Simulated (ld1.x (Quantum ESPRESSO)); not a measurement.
# Building the ultrasoft potential for Sn (PBEsol, scalar-relativistic).

Input for ld1.x (Quantum ESPRESSO) 7.5:

```
&input
   title='Sn', zed=50., rel=1, dft='PBESOL', iswitch=3,
   config='[Kr] 4d10 4f-2 5s2 5p2',
   nld=4, rlderiv=2.85, eminld=-4.0, emaxld=5.0, deld=0.02
 /
 &inputp
   pseudotype=3, tm=.true., lloc=-2, rcloc=2.05,
   nlcc=.false.,
   which_augfun='PSQ', rmatch_augfun=1.30,
   file_pseudopw='Sn.UPF', file_wfcaegen='ae.wfc', file_wfcncgen='nc.wfc', file_beta='beta', file_chi='chi', file_wfcusgen='us.wfc'
 /
8
5S  1  0   2.00   0.00  1.85  2.45  0.0
5S  1  0   0.00   4.25  1.85  2.45  0.0
5P  2  1   2.00   0.00  1.95  2.60  0.0
5P  2  1   0.00   3.80  1.95  2.60  0.0
4D  3  2  10.00   0.00  1.55  1.80  0.0
4D  3  2   0.00  -0.95  1.55  1.80  0.0
4F  4  3  -2.00   0.30  2.00  2.40  0.0
4F  4  3  -2.00   0.65  2.00  2.40  0.0
 &test
   configts(1)='4d10 5s2 5p2'
 /
```

Command:

```bash
ld1.x < Sn.in > Sn.out
```

The program printed (shortened: banner, matrices, multipoles, cross overlaps and the repeated all-electron block are left out):

```
Program LD1 v.7.5
     --------------------------- All-electron run ----------------------------

     Sn
     scalar relativistic calculation

     atomic number is 50.00
     dft =PBESOL   lsd =0 sic =0 latt =0  beta=0.20 tr2=1.0E-14
     Exchange-correlation= PBESOL
                           (   1   4  10   8   0   0   0)
     mesh =1243 r(mesh) = 100.78374 a.u. xmin = -7.00 dx = 0.01250
     1 Ry =  13.60569312 eV, c = 137.03599908

     n l     nl                  e(Ry)          e(Ha)          e(eV)
     1 0     1S 1( 2.00)     -2131.3869     -1065.6934    -28998.9959
     2 0     2S 1( 2.00)      -321.7812      -160.8906     -4378.0568
     2 1     2P 1( 6.00)      -288.9123      -144.4562     -3930.8524
     3 0     3S 1( 2.00)       -62.0766       -31.0383      -844.5950
     3 1     3P 1( 6.00)       -51.3374       -25.6687      -698.4806
     4 0     4S 1( 2.00)        -9.8300        -4.9150      -133.7441
     4 1     4P 1( 6.00)        -6.5828        -3.2914       -89.5638
     3 2     3D 1(10.00)       -34.7934       -17.3967      -473.3884
     4 2     4D 1(10.00)        -1.8957        -0.9478       -25.7922
     5 0     5S 1( 2.00)        -0.7787        -0.3894       -10.5950
     5 1     5P 1( 2.00)        -0.2726        -0.1363        -3.7085

     final scf error:  4.6E-15 reached in  32 iterations

     Etot =  -12348.908598 Ry,   -6174.454299 Ha, -168015.460795 eV

     Ekin =   12892.427417 Ry,    6446.213708 Ha,  175410.411044 eV
     Encl =  -29868.088921 Ry,  -14934.044460 Ha, -406376.052026 eV
     Eh   =    4950.728466 Ry,    2475.364233 Ha,   67358.092245 eV
     Exc  =    -323.975561 Ry,    -161.987780 Ha,   -4407.912059 eV

     normalization and overlap integrals

     s(1S/1S) =  1.000000  <r> =   0.0291  <r2> =    0.0011  r(max) =   0.0188
     s(2S/2S) =  1.000000  <r> =   0.1256  <r2> =    0.0186  r(max) =   0.1068
     s(2P/2P) =  1.000000  <r> =   0.1096  <r2> =    0.0147  r(max) =   0.0853
     s(3S/3S) =  1.000000  <r> =   0.3396  <r2> =    0.1318  r(max) =   0.3090
     s(3P/3P) =  1.000000  <r> =   0.3379  <r2> =    0.1325  r(max) =   0.3013
     s(4S/4S) =  1.000000  <r> =   0.8185  <r2> =    0.7584  r(max) =   0.7412
     s(4P/4P) =  1.000000  <r> =   0.8860  <r2> =    0.8974  r(max) =   0.7890
     s(3D/3D) =  1.000000  <r> =   0.3147  <r2> =    0.1176  r(max) =   0.2498
     s(4D/4D) =  1.000000  <r> =   1.1000  <r2> =    1.4412  r(max) =   0.8829
     s(5S/5S) =  1.000000  <r> =   2.3928  <r2> =    6.5456  r(max) =   2.0147
     s(5P/5P) =  1.000000  <r> =   3.2290  <r2> =   12.2211  r(max) =   2.5548

     ------------------------ End of All-electron run ------------------------

     --------------------- Generating US pseudopotential ---------------------

      Generating local potential from pseudized AE potential:
      Matching radius rcloc =   2.0500
      Enforcing V''(0)=0 (lloc=-2)

      Local pseudo, rcloc= 2.040 Estimated cut-off energy=     7.76 Ry
      Wfc-us  5S rcutus= 2.430  Estimated cut-off energy=     8.04 Ry
      Wfc-us  5S rcutus= 2.430  Estimated cut-off energy=    19.21 Ry
      Wfc-us  5P rcutus= 2.619  Estimated cut-off energy=    10.95 Ry
      Wfc-us  5P rcutus= 2.619  Estimated cut-off energy=    22.74 Ry
      Wfc-us  4D rcutus= 1.800  Estimated cut-off energy=    37.12 Ry
      Wfc-us  4D rcutus= 1.800  Estimated cut-off energy=    56.09 Ry
      Wfc-us  4F rcutus= 2.370  Estimated cut-off energy=    25.23 Ry
      Wfc-us  4F rcutus= 2.370  Estimated cut-off energy=    25.58 Ry

     Q pseudized with Bessel functions
     Expected ecutrho=     309.9808 due to l1=  3   l2=  3

     ------------------- End of pseudopotential generation -------------------

     Computing logarithmic derivative in   2.84126
     Message from routine run_pseudo:
     Warning: convergence not achieved
     Computing logarithmic derivative in   2.84126
     Computing the partial wave expansion
     R is outside the sphere for l=    0 j= 0.00
     R is outside the sphere for l=    0 j= 0.00
     R is outside the sphere for l=    1 j= 0.00
     R is outside the sphere for l=    1 j= 0.00
     R is outside the sphere for l=    2 j= 0.00
     R is outside the sphere for l=    2 j= 0.00
     R is outside the sphere for l=    3 j= 0.00
     R is outside the sphere for l=    3 j= 0.00

     ---------------------- Testing the pseudopotential ----------------------

     Sn
     scalar relativistic calculation

     atomic number is 50.00   valence charge is 14.00
     dft =PBESOL   lsd =0 sic =0 latt =0  beta=0.20 tr2=1.0E-14
     mesh =1243 r(mesh) = 100.78374 xmin = -7.00 dx = 0.01250

     n l     nl             e AE (Ry)        e PS (Ry)    De AE-PS (Ry)
     3 2     4D   1(10.00)       -1.89569       -1.89569        0.00000
     1 0     5S   1( 2.00)       -0.77871       -0.77872        0.00000
     2 1     5P   1( 2.00)       -0.27257       -0.27257        0.00000

     eps = 1.6E-12  iter =201

     Etot =  -12348.908598 Ry,   -6174.454299 Ha, -168015.460795 eV
     Etotps =  -136.241558 Ry,     -68.120779 Ha,   -1853.660828 eV

     Ekin =      37.900774 Ry,      18.950387 Ha,     515.666298 eV
     Encl =    -264.875208 Ry,    -132.437604 Ha,   -3603.810795 eV
     Ehrt =     120.123071 Ry,      60.061535 Ha,    1634.357640 eV
     Ecxc =     -16.043066 Ry,      -8.021533 Ha,    -218.277030 eV
     Epseu=     -13.347129 Ry,      -6.673565 Ha,    -181.596942 eV

     ---------------------- End of pseudopotential test ----------------------
```

Generation and configuration tests took about 2.2 s on one core of a shared server CPU.
